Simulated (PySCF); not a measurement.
Geometry:
```
atom   x (Å)   y (Å)   z (Å)
 Al1   0.700  -0.444   1.528
  C2   0.990   1.133   2.661
  C3   1.124  -2.287   2.046
 Se4  -1.674  -0.486   0.714
  C5  -2.135   1.420   0.698
 Al6  -0.500  -0.751  -1.490
  C7  -0.419  -2.680  -1.828
  C8  -1.178   0.584  -2.761
 Se9   1.781  -0.063  -0.705
 C10   1.575   1.883  -0.805
 H11   2.051   1.182   2.964
 H12   0.395   1.064   3.587
 H13   0.749   2.098   2.186
 H14   0.566  -2.577   2.952
 H15   0.879  -3.023   1.263
 H16   2.198  -2.396   2.273
 H17  -1.367   2.001   1.221
 H18  -2.240   1.765  -0.337
 H19  -3.093   1.526   1.221
 H20  -1.419  -3.072  -2.081
 H21  -0.049  -3.259  -0.966
 H22   0.246  -2.900  -2.680
 H23  -2.258   0.444  -2.941
 H24  -1.027   1.630  -2.451
 H25  -0.672   0.461  -3.734
 H26   0.561   2.188  -0.521
 H27   2.303   2.340  -0.124
 H28   1.779   2.195  -1.836
```

Geometry: PBE0-D3(BJ)/def2-SVP; GIAO shifts from PySCF 2.14.0 with density-fitted response routines, gas phase, non-relativistic, averaged over equivalent atoms.

At PBE/pcSseg-1 (pcSseg-2 on Al) (360 basis functions, 84 s wall time (2.9 min CPU) on 2 threads of an Intel Xeon 6975P-C, shared host):
```csv
atoms,δ (ppm)
Al1/Al6,193.7
C5/C10,10.3
C2/C3/C7/C8,-10.7
Se4/Se9,-273.7
H17/H18/H19/H26/H27/H28,1.91
H11/H12/H13/H14/H15/H16/H20/H21/H22/H23/H24/H25,-0.34
```

References, each an isolated molecule treated in the same way: ²⁷Al (σ = 560.82 ppm) vs [Al(H2O)6]3+; TMS for ¹³C (σ = 180.03 ppm) and ¹H (σ = 31.20 ppm); ⁷⁷Se (σ = 1669.66 ppm) vs Me2Se.

Q: Predict the values at B3LYP/pcSseg-1 (pcSseg-2 on Al) on the same geometry.

A: 
```
                                          atoms  δ at B3LYP/pcSseg-1 (pcSseg-2 on Al)  change
                                        Al1/Al6                                 199.5    +5.8
                                         C5/C10                                   9.8    -0.5
                                    C2/C3/C7/C8                                 -10.7    +0.0
                                        Se4/Se9                                -294.8   -21.1
                        H17/H18/H19/H26/H27/H28                                  1.87   -0.04
H11/H12/H13/H14/H15/H16/H20/H21/H22/H23/H24/H25                                 -0.38   -0.04
```

δ = σ(ref) − σ, references computed at the same level: ²⁷Al (σ = 571.15 ppm) vs [Al(H2O)6]3+; ¹³C (σ = 179.24 ppm) and ¹H (σ = 31.38 ppm) against TMS; ⁷⁷Se (σ = 1680.17 ppm) vs Me2Se.

The largest change is at Se4/Se9 (selenium bonded to C, 2 Al). Cost: 360 basis functions.

Relativistic effects, spin–orbit coupling among them, are left out; they matter for Se and for the light atoms bonded to it.
